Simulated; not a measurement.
Program: an electronic-structure code.

The input (input.yaml):

```yaml
crystal:
  lattice:
    - [7.398, 0.0, 0.0]
    - [-3.699, 6.406856, 0.0]
    - [0.0, 0.0, 11.0]
  atoms:
    - { symbol: C, position: [0.00681792, 0.0045912, 0.081474] }
    - { symbol: C, position: [0.22886231, 0.11561473, 0.08124971] }
    - { symbol: C, position: [0.00789277, 0.33658428, 0.09003673] }
    - { symbol: C, position: [0.22825595, 0.44859297, 0.08470799] }
    - { symbol: C, position: [0.00788991, 0.6736698, 0.09003693] }
    - { symbol: C, position: [0.22825411, 0.78202733, 0.08471031] }
    - { symbol: C, position: [0.33988224, 0.00459054, 0.08147137] }
    - { symbol: C, position: [0.56244381, 0.11622018, 0.0847182] }
    - { symbol: C, position: [0.33988428, 0.337659, 0.08146434] }
    - { symbol: C, position: [0.56244589, 0.44859068, 0.0847097] }
    - { symbol: C, position: [0.3405105, 0.67143875, 0.0860231] }
    - { symbol: C, position: [0.56219849, 0.78228257, 0.08567871] }
    - { symbol: C, position: [0.67304062, 0.00397059, 0.08602768] }
    - { symbol: C, position: [0.89588567, 0.1162211, 0.08471924] }
    - { symbol: C, position: [0.6707995, 0.33658309, 0.09004025] }
    - { symbol: C, position: [0.89552858, 0.44894661, 0.12015665] }
    - { symbol: C, position: [0.67304103, 0.67143758, 0.08602189] }
    - { symbol: C, position: [0.89588544, 0.78202792, 0.08471291] }
    - { symbol: F, position: [-0.10447595, 0.44892728, 0.25658588] }
magnetization:
  spin_polarized: true
basis:
  ecutwfc: 420.0
kpoints:
  mp_grid: { grid: [2, 2, 1] }
hamiltonian:
  xc: lda
scf:
  occupations: { method: fermi_dirac, width: 0.05 }
  lower_state_search: "off"
  max_iter: 53
neb:
  images: 7
  f_tol: 0.03
  initial_path: idpp
  max_iterations: 8
  final_atoms:
    - { symbol: C, position: [0.00637395, 0.00397059, 0.08602768] }
    - { symbol: C, position: [0.229219, 0.1162211, 0.08471924] }
    - { symbol: C, position: [0.00413283, 0.33658309, 0.09004025] }
    - { symbol: C, position: [0.22886191, 0.44894661, 0.12015665] }
    - { symbol: C, position: [0.00637436, 0.67143758, 0.08602189] }
    - { symbol: C, position: [0.22921877, 0.78202792, 0.08471291] }
    - { symbol: C, position: [0.34015125, 0.0045912, 0.081474] }
    - { symbol: C, position: [0.56219564, 0.11561473, 0.08124971] }
    - { symbol: C, position: [0.3412261, 0.33658428, 0.09003673] }
    - { symbol: C, position: [0.56158928, 0.44859297, 0.08470799] }
    - { symbol: C, position: [0.34122324, 0.6736698, 0.09003693] }
    - { symbol: C, position: [0.56158744, 0.78202733, 0.08471031] }
    - { symbol: C, position: [0.67321557, 0.00459054, 0.08147137] }
    - { symbol: C, position: [0.89577714, 0.11622018, 0.0847182] }
    - { symbol: C, position: [0.67321761, 0.337659, 0.08146434] }
    - { symbol: C, position: [0.89577922, 0.44859068, 0.0847097] }
    - { symbol: C, position: [0.67384383, 0.67143875, 0.0860231] }
    - { symbol: C, position: [0.89553182, 0.78228257, 0.08567871] }
    - { symbol: F, position: [0.22885738, 0.44892728, 0.25658588] }
  order_check: true
  spring: -5.0
```

Run as:

```bash
$ dft run input.yaml --threads 2 --pin off --max-ram 5120MiB --backend cpu --events-out ev --progress --plain --runs-dir out
```

Task: What does the program answer?

Result: The input was rejected before any iteration.

```
Error: invalid value for `neb.spring`: must be finite and > 0; got -5 eV/Å²
```

Time and hardware: the LDA path search behind this (19 atoms in its input) lasted 0.03 s of wall time on 2 threads of Intel Xeon Platinum 8488C (Sapphire Rapids). The host was shared, and the program was a development build.
